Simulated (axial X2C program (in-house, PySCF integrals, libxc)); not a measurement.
# Which molecule has these constants?

All values come from calculations with an in-house all-electron X2C program for linear molecules (integrals from PySCF), spin-free (one-electron X2C) or two-component (2c: spin–orbit coupling with atomic mean-field Coulomb and Gaunt terms, which also bring small scalar terms), in Dyall basis sets with cores contracted in-house; open shells are unrestricted.

A two-component PBE0 calculation in a Dyall 3-zeta basis gave Re = 1.739 Å, ωe = 1468.5 cm⁻¹, De = 1.42 eV, dipole magnitude 1.30 D, Ω = 1/2.

Task: Which molecule is it?
A. MgH
B. SrH
C. CaH
D. BaH
E. RaH

Result: A. The others have RaH 2.319 Å and 1125.2 cm⁻¹ (Ω = 1/2); SrH 2.131 Å and 1213.0 cm⁻¹ (Ω = 1/2); BaH 2.218 Å and 1185.2 cm⁻¹ (Ω = 1/2); CaH 1.986 Å and 1305.5 cm⁻¹ (Ω = 1/2).

Each entry is the lowest single determinant of a limited PBE0 search at one distance. De goes to single-determinant-based atoms at the same level (for ions the charge split of lowest energy) and is withheld (n/a) where an atom does not fit its ground term or J level. Main or longest-lived isotopes.

Run times: 5 timed runs behind this (inputs of 2 atoms) took 1.3 to 7 s of wall time each (median 3.7 s), on one thread of various AMD EPYC and Arm Neoverse processors. The hosts were shared, so the times are rough.
